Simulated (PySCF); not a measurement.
Several orderings of computed values.

All species are isolated and taken at one optimised geometry, non-relativistic unless stated. Electronic properties by PySCF.

Dipoles, sizes and rotational constants follow the conformer. The torsions of the flexible species, by atom-mapped SMILES:
- `[CH:1]#[C:2]/[CH:3]=[CH:4]/[n:5]1[cH:6][cH:7][cH:8][cH:9]1`: C3–C4–N5–C6 180°
- `[cH:1]1[cH:2][p:3][c:4]([CH:5]2[CH2:6][CH2:7]2)[cH:8][n:9]1`: P3–C4–C5–C6 34°
- `[CH3:1][CH2:2][C@@H:3]([CH3:4])[C:5]#[N:6]`: C1–C2–C3–C4 174°
- `[CH3:1][CH2:2][CH2:3][S:4](=[O:5])(=[O:6])[Cl:7]`: C1–C2–C3–S4 76°, C2–C3–S4–O5 176°
- `[CH:1]#[C:2][P:3]([CH3:4])[n:5]1[cH:6][cH:7][cH:8][cH:9]1`: C2–P3–N5–C6 36°
- `[CH2:1]=[CH:2][CH2:3]/[N:4]=[CH:5]\[CH3:6]`: C1–C2–C3–N4 -140°, C2–C3–N4–C5 155°
- `[CH:1]#[C:2][CH2:3][N:4]([CH3:5])[CH3:6]`: C2–C3–N4–C5 -64°
- `[CH2:1]=[CH:2][PH:3][c:4]1[cH:5][cH:6][cH:7][n:8][cH:9]1`: C1–C2–P3–C4 118°, C2–P3–C4–C5 77°
- `[CH3:1][CH:2]([CH3:3])[C@H:4]1[CH:5]=[N:6]1`: C1–C2–C4–C5 -144°

The conformers of `CN1C=CCC1` aren't listed.

Question: Rank by lowest singlet excitation, lowest first (TDDFT B3LYP/def2-SVPD at GFN2-xTB geometries).
A. `Cc1ccccc1C#N`
B. `CC[C@@H](C)C#N`
C. `CN1C=CCC1`
D. `c1cpc(C2CC2)cn1`
E. `C#CP(C)n1cccc1`
F. `C(CS(Cl)(=O)=O)C`
G. `C=CC/N=C\C`
H. `C#C/C=C/N1C=CC=C1`

Answer: D (3.78 eV), H (4.28 eV), E (4.57 eV), C (4.70 eV), G (4.84 eV), A (4.99 eV), F (5.69 eV), B (7.74 eV).

Question: By how much do the two ends of that ranking differ?

Answer: By 3.96 eV, between `CC[C@@H](C)C#N` and `c1cpc(C2CC2)cn1`.

Question: Rank by static isotropic polarisability, lowest first (B3LYP/def2-SVPD at GFN2-xTB geometries).
A. `CC[C@@H](C)C#N`
B. `Cc1ccccc1C#N`
C. `c1n(ccc1)/C=C/C#C`
D. `C1CN(C)C=C1`
E. `P(n1cccc1)(C#C)C`
F. `C=CC/N=C\C`
G. `CCCS(=O)(=O)Cl`

Answer: A (64.0 au), D (68.2 au), F (70.9 au), G (77.8 au), B (96.2 au), E (110.4 au), C (112.6 au).

Question: Rank by lowest triplet excitation (Tamm–Dancoff), highest first (TDA B3LYP/def2-SVPD at GFN2-xTB geometries).
A. `C=CC/N=C\C`
B. `n1(/C=C/C#C)cccc1`
C. `c1(C#N)ccccc1C`
D. `c1cpc(C2CC2)cn1`

Answer: A (4.11 eV), C (3.76 eV), D (3.14 eV), B (3.00 eV).

Question: Give the two extremes of that set in kJ/mol.

Answer: `C#C/C=C/n1cccc1`: 290 kJ/mol; `C=CC/N=C\C`: 397 kJ/mol.

Question: Rank by smallest rotational constant, lowest first (GFN2-xTB).
A. `CC(C)[C@H]1C=N1`
B. `CCCS(=O)(=O)Cl`
C. `CC[C@@H](C)C#N`
D. `C#CCN(C)C`
E. `C=CPc1cccnc1`
F. `c1cc2[nH]ccc2cc1`
G. `C#C/C=C/n1cccc1`
H. `C#CP(C)n1cccc1`

Answer: G (0.700 GHz), E (0.797 GHz), H (0.901 GHz), F (1.169 GHz), B (1.244 GHz), D (1.861 GHz), C (1.960 GHz), A (2.085 GHz).

Question: By how much do the two ends of that ranking differ?

Answer: By 1.385 GHz, between `CC(C)[C@H]1C=N1` and `C#C/C=C/n1cccc1`.

Question: Rank by dipole moment, highest first (B3LYP/def2-SVPD at GFN2-xTB geometries).
A. `Cc1ccccc1C#N`
B. `C[C@@H](C#N)CC`
C. `C#CP(C)n1cccc1`
D. `C=CC/N=C\C`
E. `C#C/C=C/n1cccc1`

Answer: A (4.36 D), B (4.06 D), D (2.09 D), C (1.68 D), E (0.42 D).

Question: Rank by electronic spatial extent ⟨r²⟩ about the centre of nuclear charge, highest first (B3LYP/def2-SVPD at GFN2-xTB geometries).
A. `C#C/C=C/n1cccc1`
B. `C=CC/N=C\C`
C. `C#CP(C)n1cccc1`
D. `C(C)[C@@H](C)C#N`
E. `CCCS(=O)(=O)Cl`
F. `Cc1ccccc1C#N`
G. `c1cpc(C2CC2)cn1`

Answer: A (1539 bohr²), C (1379 bohr²), G (1364 bohr²), F (1125 bohr²), E (1063 bohr²), B (809 bohr²), D (663 bohr²).

Time and hardware: 12 timed runs behind this (inputs of 14 to 17 atoms) needed 20 s to 3.1 min of wall time each (median 44 s), on one thread of various Arm Neoverse and Intel Xeon processors (where recorded). Some hosts were shared, so the times are rough.
